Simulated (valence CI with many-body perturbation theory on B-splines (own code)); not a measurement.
Lr XXXI: one-electron terms

Method: valence CI with perturbative core correlation (CI+MBPT): five valence electrons over a frozen Dirac-Fock core [Xe] 4f14, a basis of 7 s, 7 p, 8 d, 6 f, 4 g, 1 h functions for each j, with the one-electron correlation potential Σ1 (screened to all orders), the two-electron term Σ2, the three-electron term Σ3, Breit, model QED; selected single and double excitations, second order for the rest, scaled by the run's own slope (own B-spline code, finite nucleus).

The last digits are not significant, and no measured levels were compared; by estimate large intervals hold to a few tenths of a per cent, small ones and those within an open d or f shell to about a per cent. Among the levels kept, up to 250 cm⁻¹ of a level comes from second order outside the variational space, and about a tenth of that is noise between levels of different J, which matters for small intervals. Excitations out of the core, of the other parity, are not computed and may begin above about 106 eV (a cautious bound); beyond it only levels of the ground parity were kept, without lifetimes.

These are the spectroscopic orbitals of the CI (the correlating ones are not listed), shaped by the core and the other valence electrons. h is the expectation value of the core's Dirac-Fock operator, without the valence repulsion; Σ1 is computed up to l = 3 at one energy for each symmetry, that of its lowest orbital but kept below the first core excitation, so for empty shells it is not the orbital's own correlation shift; Breit and QED include the response of the core.

| Orbital | h (hartree) | Σ1 (cm⁻¹) | Breit (cm⁻¹) | QED (cm⁻¹) | ⟨r⟩ (bohr) |
| --- | --- | --- | --- | --- | --- |
| 6s1/2 | -31.263 | -15169 | 5018 | 4005 | 0.8930 |
| 7s1/2 | -20.606 | -5980 | 2673 | 2137 | 1.357 |
| 8s1/2 | -14.646 | -3138 | 1562 | 1272 | 1.918 |
| 6p1/2 | -29.621 | -14548 | 7520 | 564 | 0.9203 |
| 7p1/2 | -19.705 | -6076 | 4113 | 313 | 1.396 |
| 8p1/2 | -14.096 | -3257 | 2409 | 190 | 1.970 |
| 6p3/2 | -27.314 | -10201 | 3230 | 672 | 1.005 |
| 7p3/2 | -18.455 | -4661 | 1849 | 387 | 1.495 |
| 8p3/2 | -13.337 | -2601 | 1336 | 239 | 2.086 |
| 5d3/2 | -40.322 | -20374 | 6338 | -780 | 0.6102 |
| 6d3/2 | -24.765 | -9366 | 2838 | -256 | 1.050 |
| 7d3/2 | -17.01 | -4676 | 1581 | -137 | 1.573 |
| 5d5/2 | -39.408 | -18618 | 3687 | -355 | 0.6271 |
| 6d5/2 | -24.335 | -9247 | 1755 | -83.9 | 1.070 |
| 7d5/2 | -16.769 | -4655 | 1020 | -42.4 | 1.597 |
| 5f5/2 | -32.877 | -35131 | 1186 | -677 | 0.6680 |
| 6f5/2 | -21.261 | -10161 | 699 | -271 | 1.151 |
| 5f7/2 | -32.647 | -30331 | 16.0 | -512 | 0.6750 |
| 6f7/2 | -21.141 | -9637 | 146 | -197 | 1.159 |
| 5g7/2 | -26.525 |  | -495 | -329 | 0.7211 |
| 5g9/2 | -26.499 |  | -923 | -292 | 0.7232 |

Among the shells of the start configuration 5d5, Σ1 is largest in size for 5d3/2, where it is 0.23 % of h.

Lowest root of each symmetry, sizes in configuration state functions:

```tsv
J	Parity	Roots	Reference	Variational	Second order	Change by selected CI (cm⁻¹)	Change by second order (cm⁻¹)
1/2	even	7	134	31984	716886	-6924	-23
3/2	even	10	241	30228	1294304	-6440	-82
5/2	even	13	308	30774	1923150	-6637	-122
7/2	even	10	320	29264	1932858	-6104	-206
9/2	even	7	295	29013	1926167	-6345	-215
11/2	even	4	236	28041	1693631	-6306	-98
13/2	even	2	171	29424	1111263	-6038	-45
1/2	odd	10	48	31997	686975	-13959	-87
3/2	odd	19	83	31364	1242222	-12385	-249
5/2	odd	24	100	29952	1916936	-14179	-364
7/2	odd	23	99	29170	2049738	-13964	-480
9/2	odd	22	80	28844	2178906	-13480	-627
11/2	odd	18	57	28706	1975807	-13053	-599
13/2	odd	13	34	29022	1710380	-13259	-520
15/2	odd	7	17	29366	1232629	-13613	-230
17/2	odd	4	6	30819	731791	-13126	-106
19/2	odd	2	2	25050	460323	-13172	-23
```

The run behind this needed 15 min of wall time on one thread of Intel Xeon at 2.3 GHz. The host was shared, so the time is rough.
